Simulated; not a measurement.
Values are calculated unless marked as measured or tabulated.
Pa4+, 87 electrons, occupied as [Rn] 5f1 (the NIST ground configuration). Level of theory: scalar-relativistic Kohn-Sham, PBE, spin-polarised, spherical densities, finite nucleus; open shells are filled with parallel spins first (spin-orbit coupling, left out, can overturn this in heavy ions); Fermi nuclear charge, rms radius 5.6995 fm (a radial shooting solver on a logarithmic mesh with Libxc functionals).

Normalised radial functions P(r) = r R(r), r in bohr:

r,5d down,6s up,5f down
0.0006411,0.0000,0.0485,0.0000
0.0008689,0.0000,0.0594,0.0000
0.001178,0.0000,0.0721,0.0000
0.001583,0.0001,0.0858,0.0000
0.002146,0.0002,0.1007,0.0000
0.002908,0.0004,0.1151,0.0000
0.003941,0.0009,0.1264,0.0000
0.005341,0.0020,0.1307,0.0000
0.007181,0.0044,0.1226,0.0000
0.009732,0.0095,0.0950,0.0001
0.01319,0.0202,0.0421,0.0003
0.01788,0.0418,-0.0360,0.0009
0.02423,0.0826,-0.1253,0.0025
0.03257,0.1510,-0.1888,0.0067
0.04414,0.2569,-0.1768,0.0174
0.05983,0.3844,-0.0471,0.0423
0.08108,0.4729,0.1595,0.0933
0.1099,0.4084,0.2767,0.1827
0.1477,0.1042,0.1263,0.3027
0.2002,-0.3784,-0.2330,0.4151
0.2714,-0.6786,-0.3733,0.4229
0.3678,-0.4024,0.0147,0.2336
0.4984,0.3889,0.5151,-0.1492
0.6755,1.0960,0.3801,-0.5833
0.9082,1.1874,-0.3649,-0.8582
1.231,0.7660,-0.9581,-0.8811
1.668,0.3069,-0.8771,-0.6941
2.261,0.0717,-0.4308,-0.4187
3.064,0.0085,-0.1130,-0.1834
4.119,0.0005,-0.0150,-0.0542
5.583,0.0000,-0.0007,-0.0084
7.566,0.0000,0.0000,-0.0006

5d down: eigenvalue -130.50 eV, 2 radial nodes at r = 0.158, 0.435 bohr, <r> = 0.902 bohr, 90 % of the charge inside 1.31 bohr. 6s up: eigenvalue -81.597 eV, 5 radial nodes at r = 0.0157, 0.0644, 0.165, 0.365, 0.796 bohr, <r> = 1.48 bohr, 90 % of the charge inside 2.08 bohr. 5f down (empty): eigenvalue -37.662 eV, 1 radial node at r = 0.448 bohr, <r> = 1.39 bohr, 90 % of the charge inside 2.18 bohr.

The calculation behind this took 0.79 s on one thread (processor not recorded).
